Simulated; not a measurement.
`C[O][In]([OH])[F]` + `O[SiH3]` → `[OH][In]([F])[O][SiH3]` + CH₃OH  (ligand exchange at the In–O bond)

Program: an electronic-structure code. Geometries: PBE0-D4/def2-TZVP. ΔE: electronic, gas phase. CCSD(T)/CBS adds triple-zeta CCSD(T) − MP2 to the extrapolated MP2 energy (def2 sets, frozen cores). This one scheme is used for every species. Functionals use def2-TZVPP. B3LYP here is the variant with VWN-RPA as its local correlation; programs differ in this. HSE06 is defined as in plane-wave codes. Elements past krypton have def2 core potentials. For In outer-core shells are correlated without core-valence functions, which leaves a few kJ/mol of doubt a bond. Each species was taken in one conformer, which may not be the lowest.

`C[O][In]([OH])[F]`:

```xyz
9

C     1.569   -0.375    0.620
O     1.038    0.084   -0.604
In   -0.880    0.379   -0.853
O    -2.307    0.088    0.470
F    -1.468    1.026   -2.587
H     1.396    0.326    1.446
H     1.170   -1.353    0.916
H     2.650   -0.480    0.491
H    -3.170    0.305    0.103
```

`O[SiH3]`:

```xyz
6

O     0.021   -1.187    0.483
Si   -0.103    0.277   -0.262
H     0.538   -1.237    1.287
H    -0.739    1.292    0.622
H    -0.946    0.054   -1.459
H     1.230    0.800   -0.672
```

`[OH][In]([F])[O][SiH3]`:

Cartesian coordinates in Å:
```
O 0.329 -2.463 -1.991
In 0.323 -0.713 -1.121
F 1.050 0.798 -2.108
O -0.354 -0.343 0.666
Si -0.481 0.979 1.625
H 0.712 -2.410 -2.872
H 0.856 1.573 1.902
H -1.101 0.556 2.907
H -1.334 2.023 0.992
```

CH₃OH:

Z-matrix (Å, degrees):
```
C
O 1 1.409
H 1 1.097 2 112.4
H 1 1.090 2 107.0 3 -118.5
H 1 1.097 2 112.4 3 123.0
H 2 0.959 1 108.5 3 -61.6
```

```csv
level,ΔE (kJ/mol),difference from CCSD(T)/CBS
LDA (SPW92),-14.1,9.2
PBE-D4,-15.3,8.0
revPBE-D4,-14.3,9.0
BLYP-D4,-14.6,8.7
r2SCAN-D4,-18.9,4.4
B97M-V,-20.8,2.5
PBE0-D4,-21.0,2.3
B3LYP-D4,-19.6,3.7
r2SCANh-D4,-20.6,2.7
r2SCAN0-D4,-22.9,0.4
HSE06-D4,-21.0,2.3
BHLYP-D4,-26.3,-3.0
B2PLYP,-20.6,2.7
PBE-QIDH,-24.0,-0.7
PBE,-14.9,8.4
revPBE,-15.0,8.3
BLYP,-14.2,9.1
r2SCAN,-18.8,4.5
PBE0,-20.5,2.8
B3LYP,-18.9,4.4
r2SCANh,-20.5,2.8
r2SCAN0,-22.7,0.6
HSE06,-20.4,2.9
BHLYP,-24.5,-1.2
CAM-B3LYP,-20.9,2.4
LC-ωPBE,-22.6,0.7
HF/def2-SVP,-33.6,-10.3
MP2/def2-SVP,-26.6,-3.3
CCSD/def2-SVP,-27.7,-4.4
CCSD(T)/def2-SVP,-26.6,-3.3
HF/def2-TZVPP,-31.1,-7.8
MP2/def2-TZVPP,-23.1,0.2
SCS-MP2/def2-TZVPP,-24.3,-1.0
CCSD(T)/def2-TZVPP,-23.5,-0.2
HF/def2-QZVPP,-31.9,-8.6
MP2/def2-QZVPP,-23.3,0.0
SCS-MP2/def2-QZVPP,-24.5,-1.2
HF/CBS(def2),-32.0,-8.7
MP2/CBS(def2),-22.9,0.4
CCSD/CBS(def2),-24.8,-1.5
CCSD(T)/CBS,-23.3,0
```

What do rigid-rotor, harmonic-oscillator terms from PBE0-D4/def2-TZVP frequencies (298.15 K, 1 bar) make of the CCSD(T)/CBS value? (Best estimate.)

The calculation gave: ΔZPE = +2.3 kJ/mol, ΔH = -20.7 kJ/mol, ΔS = 0 J/(mol·K), ΔG = -20.8 kJ/mol. Modes under 50 cm⁻¹ make the entropy rough.

Largest T1 diagnostic among the species: 0.017.

From BLYP to BHLYP (50 % exact exchange), in def2-TZVPP and without D4, ΔE moves by −10.3 kJ/mol. At CCSD(T), def2-SVP lies −3.3 kJ/mol from the extrapolated value and def2-TZVPP −0.2 kJ/mol.

CCSD(T)/CBS has its own doubt, a few kJ/mol and more with outer-core shells, so smaller differences from it don't rank the levels.

Wall-clock times of runs on species here (6 to 9 atoms): revPBE-D4/def2-TZVPP single point (4 runs), 0.8 to 2.3 s each; PBE0-D4/def2-TZVPP single point (4 runs), 1 to 3.7 s each; B3LYP-D4/def2-TZVPP single point (4 runs), 1.2 to 5.5 s each; CCSD(T)/def2-SVP single point (4 runs), 0.4 to 9.5 s each; PBE0-D4/def2-TZVP relaxation (4 runs), 6 to 70 s each; CCSD(T)/def2-TZVPP single point (4 runs), 5.5 s to 4.3 min each. They ran on 2 to 4 threads of Arm Neoverse V1 (where recorded). Some hosts were shared with other jobs. The program was a development build.
